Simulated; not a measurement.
The numbers below are computed, except where a source is named.
Exchange energies: the exact (Fock) value of the Kohn-Sham orbitals and density-functional approximations, in hartree. Species: Mg8+ [He] 2s2; Yb52+ [Ar]; Cd2+ [Kr] 4d10; Og [Rn] 5f14 6d10 7s2 7p6; Gd3+ [Xe] 4f7. Level of theory: non-relativistic Kohn-Sham, exchange-only PBE, spin-polarised, spherical densities, point nucleus (a radial shooting solver on a logarithmic mesh with Libxc functionals). Every spin shell is full or empty, so the densities are truly spherical. Functionals are evaluated on that one density, not self-consistently.

[
 {"functional": "exact", "Mg8+": "-9.22273", "Yb52+": "-151.928", "Cd2+": "-148.430", "Og": "-645.688", "Gd3+": "-235.729"},
 {"functional": "LDA", "Mg8+": "-8.0647", "Yb52+": "-142.23", "Cd2+": "-141.09", "Og": "-624.89", "Gd3+": "-225.80"},
 {"functional": "PBEsol", "Mg8+": "-8.7469", "Yb52+": "-147.72", "Cd2+": "-145.01", "Og": "-635.56", "Gd3+": "-231.20"},
 {"functional": "RPBE", "Mg8+": "-9.2769", "Yb52+": "-151.99", "Cd2+": "-148.08", "Og": "-643.92", "Gd3+": "-235.43"},
 {"functional": "AM05", "Mg8+": "-8.3071", "Yb52+": "-143.34", "Cd2+": "-141.61", "Og": "-625.75", "Gd3+": "-226.41"},
 {"functional": "SOGGA", "Mg8+": "-8.7341", "Yb52+": "-147.66", "Cd2+": "-144.98", "Og": "-635.52", "Gd3+": "-231.17"},
 {"functional": "B86b", "Mg8+": "-9.2178", "Yb52+": "-152.22", "Cd2+": "-148.41", "Og": "-645.26", "Gd3+": "-235.97"},
 {"functional": "G96", "Mg8+": "-9.2160", "Yb52+": "-152.67", "Cd2+": "-148.93", "Og": "-648.57", "Gd3+": "-236.95"},
 {"functional": "TPSS", "Mg8+": "-9.2730", "Yb52+": "-152.13", "Cd2+": "-148.03", "Og": "-642.21", "Gd3+": "-235.10"},
 {"functional": "revTPSS", "Mg8+": "-9.2524", "Yb52+": "-150.93", "Cd2+": "-147.08", "Og": "-639.88", "Gd3+": "-233.79"},
 {"functional": "SCAN", "Mg8+": "-9.1850", "Yb52+": "-152.37", "Cd2+": "-148.69", "Og": "-645.13", "Gd3+": "-236.16"},
 {"functional": "r2SCAN", "Mg8+": "-9.1766", "Yb52+": "-151.89", "Cd2+": "-148.29", "Og": "-643.75", "Gd3+": "-235.57"},
 {"functional": "MS2", "Mg8+": "-9.2739", "Yb52+": "-151.67", "Cd2+": "-147.57", "Og": "-641.07", "Gd3+": "-234.45"},
 {"functional": "TASK", "Mg8+": "-8.9267", "Yb52+": "-147.91", "Cd2+": "-145.09", "Og": "-635.32", "Gd3+": "-231.08"}
]

Time and hardware: 5 timed runs behind this needed 0.12 to 0.53 s of wall time each (median 0.29 s), on one thread (processor not recorded).
